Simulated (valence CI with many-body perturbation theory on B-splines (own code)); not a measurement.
## Ds¹⁰³⁺: what the settings do

Calculated by relativistic CI+MBPT: five valence electrons over a frozen Dirac-Fock core [He], radial functions for each j: 6 s, 6 p, 5 d, 3 f, 1 g, with the one-electron correlation potential Σ1, the two-electron term Σ2, the three-electron term Σ3, Breit, model QED; selected CI, second order for the rest, scaled by the run's own slope (own B-spline code, finite nucleus).

No measured spectrum was set against this ion. As an estimate, large intervals hold to a few tenths of a per cent, small ones and those within an open d or f shell to about a per cent. Among the levels kept, up to 2400 cm⁻¹ of a level comes from second order outside the variational space, and about a tenth of that is noise between levels of different J, which matters for small intervals.

The reference run has the lowest level (2s^2 2p1/2^2 2p3/2) J=3/2 and an ionisation energy of 39060.4 eV. Its largest variational space holds 10000 state functions.

Levels are named by their leading jj configuration (3d3/2^4 stands for four electrons in 3d with j = 3/2), which in mixed levels can hold well under half, so a name can repeat and another be missing. Letters in brackets count levels of one name in rising energy.

Changed runs:
A. shift of the energy in Σ1 (hartree) 0 → 129.6
B. scale of Σ1 1 → 0; scale of Σ2 1 → 0; three-electron term on → off
C. shift of the energy in Σ1 (hartree) 0 → 64.8
D. box radius (bohr) 0.56123 → 0.15 (bad on purpose)

Excitation energies of the reference run in Ry, and shifts in cm⁻¹:

```tsv
Level	Reference	A	B	C
(2s^2 2p1/2 2p3/2^2) J=3/2	738.9	+96	-6605	+48
(2s^2 2p1/2 2p3/2^2) J=5/2	739.8	+96	-6604	+48
(2s^2 2p1/2 2p3/2^2) J=1/2	748.0	+96	-6618	+48
(2s 2p1/2^2 2p3/2^2) J=5/2	784.7	+29	+9219	+15
(2s 2p1/2^2 2p3/2^2) J=1/2	799.2	+29	+10635	+15
(2s 2p1/2^2 2p3/2^2) J=3/2	799.4	+29	+13262	+15
(2s^2 2p1/2^2 3s) J=1/2	1357.8	+18	-1118	+9.1
(2s^2 2p1/2^2 3p1/2) J=1/2	1371.7	+5.0	+1864	+2.5
(2s^2 2p3/2^3) J=3/2	1491.8	+192	-12823	+95
(2s 2p1/2 2p3/2^3) J=3/2 [a]	1529.6	+126	-794	+62
(2s 2p1/2 2p3/2^3) J=5/2	1532.3	+125	+451	+62
(2s 2p1/2 2p3/2^3) J=3/2 [b]	1543.0	+126	+2794	+62
Ionisation energy (eV)	39060.4	+0.0044	-0.17	+0.0022
```

Run D: It gave no result. The program said: "need at least one array to concatenate".

Timing: 4 timed runs behind this (1 unconverged or failed) lasted 2.3 to 15 s of wall time each, on one thread of Arm Neoverse N1. The hosts were shared, so the times are rough.
